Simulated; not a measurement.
All-electron atom: Mt- in [Rn] 5f14 6d8 7s2.

All-electron calculation, scalar-relativistic Kohn-Sham, PBE, spin-polarised, spherical densities, finite nucleus; open shells are filled with parallel spins first (spin-orbit coupling, left out, can overturn this in heavy ions); Fermi nuclear charge, rms radius 6.02 fm (estimated from 0.836 A^(1/3) + 0.57 fm); hard spherical wall at 3.5 bohr. Program: a radial shooting solver on a logarithmic mesh with Libxc functionals.

Energy parts (eV):
part                       energy
total                 -1186084.23
kinetic                1534313.53
electron-nucleus      -3132040.11
Hartree                 429302.48
exchange-correlation    -17660.14

Orbitals (lengths in bohr, moments of r in powers of bohr):
orbital,occ.,eigenvalue (eV),<r^2>,<r^4>,<1/r>
1s up,1,-178443.8,0.0001548,7.405e-08,174.5
1s down,1,-178443.8,0.0001548,7.405e-08,174.5
2s up,1,-35816.77,0.002259,9.188e-06,41.22
2s down,1,-35816.71,0.002259,9.188e-06,41.22
2p up,3,-27428.02,0.002286,0.00001057,30.22
2p down,3,-27427.96,0.002286,0.00001057,30.22
3s up,1,-9501.238,0.01464,0.0003257,14.79
3s down,1,-9501.217,0.01464,0.0003257,14.79
3p up,3,-7253.365,0.01721,0.0004640,11.81
3p down,3,-7253.344,0.01721,0.0004640,11.81
3d up,5,-5806.044,0.01464,0.0003716,10.68
3d down,5,-5806.004,0.01464,0.0003716,10.68
4s up,1,-2647.095,0.06555,0.006119,6.478
4s down,1,-2647.048,0.06555,0.006119,6.478
4p up,3,-1918.797,0.08171,0.009643,5.346
4p down,3,-1918.756,0.08171,0.009642,5.346
4d up,5,-1367.603,0.08813,0.01174,4.792
4d down,5,-1367.553,0.08813,0.01174,4.792
4f up,7,-844.0588,0.08040,0.01092,4.439
4f down,7,-844.0111,0.08039,0.01092,4.439
5s up,1,-643.2008,0.2561,0.09100,3.053
5s down,1,-643.0854,0.2561,0.09101,3.053
5p up,3,-403.1680,0.3405,0.1634,2.521
5p down,3,-403.0692,0.3406,0.1634,2.521
5d up,5,-205.5542,0.4431,0.2894,2.144
5d down,5,-205.4610,0.4429,0.2889,2.144
5f up,7,-24.6040,0.7176,0.9167,1.671
5f down,7,-24.3951,0.7132,0.9016,1.674
6s up,1,-87.0505,1.129,1.813,1.349
6s down,1,-86.6042,1.123,1.795,1.353
6p up,3,-27.0240,1.854,5.048,1.017
6p down,3,-26.1631,1.843,4.992,1.021
6d up,5,16.3396,3.460,16.21,0.6966
6d down,3,17.4653,3.465,16.27,0.6972
6f up,0,46.9444,5.206,32.33,0.5377
6f down,0,47.9477,5.229,32.57,0.5349
7s up,1,15.7683,4.747,27.53,0.5945
7s down,1,16.7890,4.763,27.69,0.5922
7p up,0,33.6336,5.343,35.08,0.5893
7p down,0,34.4680,5.361,35.25,0.5869
7d up,0,61.3301,5.089,35.69,0.6681
7d down,0,62.0928,5.089,35.72,0.6690

The highest occupied level is 6d down at 17.465 eV. The electron density at the nucleus is 3.075e+07 e/bohr^3 (large components only). The density falls to 0.001 e/bohr^3 at r = 3.33 bohr. The spin density at the nucleus is -37.33 e/bohr^3 (1s -0.27, 2s -4.44, 3s 1.63, 4s 2.81, 5s 0.26, 6s -64.46, 7s 27.15). Spin moment in Bohr magnetons: 2. Summed over all electrons, <r^2> = 70.48 bohr^2, which gives a Langevin (diamagnetic) susceptibility term of -55.8 x 10^-6 cm^3/mol.

Run time: the calculation behind this needed 0.33 s of wall time on one thread (processor not recorded).
